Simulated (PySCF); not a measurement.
Molecule: sum formula H4OBr (charge +1, singlet). It need not be the lowest isomer of its formula. 
Geometry from a B3LYP-D3(BJ)/def2-TZVP (unnamed code) optimisation:
```xyz
6

Br     0.4288     0.0921     0.5573
H     -0.3846     1.1198     1.1386
O     -1.3865    -0.3487    -1.8715
H     -1.8017    -1.2320    -1.9015
H     -0.9735    -0.1113    -2.7238
H     -0.7556    -0.2089    -1.0455
```
Charge +1, spin multiplicity 1.

Dispersion corrections to the total energy (kcal/mol) from the dftd3 and dftd4 libraries through PySCF: D3(BJ) without and D4 with the three-body term, each with the damping fitted for the functional named.

```csv
functional,D3(BJ),D4
r2SCAN,(withheld),-0.24
PBE,-1.47,-0.97
B2PLYP,-1.15,-0.68
B3LYP,-2.51,-1.56
LC-wPBE,(withheld),-1.07
PW6B95,-0.72,-0.78
HSE06,(withheld),-0.76
```

**Question.** What belongs in the gaps?

**Answer.** 
- r2SCAN, D3(BJ): -0.41
- LC-wPBE, D3(BJ): -1.37
- HSE06, D3(BJ): -0.96
